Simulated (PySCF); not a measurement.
H2Zn, singlet, geometry from GFN2-xTB (such geometries of metal compounds can be far from the true shape).

Input for PySCF:
```python
from pyscf import gto, scf

mol = gto.Mole()
mol.atom = '''
    Zn    0.00000000    0.00000000    0.00000000
    H    -0.00000000   -0.00000000   -1.49925704
    H     0.00000000    0.00000000    1.49925704
'''
mol.basis = '6-31g*'
mol.verbose = 3
mol.build()

mf = scf.RHF(mol)
mf.kernel()
```

Question: What number of basis functions does HF/6-31G* in PySCF give?

Answer: 38

Question: What HOMO-LUMO gap does HF/6-31G* give?

Answer: 12.46 eV

Question: Estimate the Mulliken (on the basis functions themselves) charges in atom order that HF/6-31G* returns for this input.

Answer: Zn1 0.35, H2 -0.18, H3 -0.18
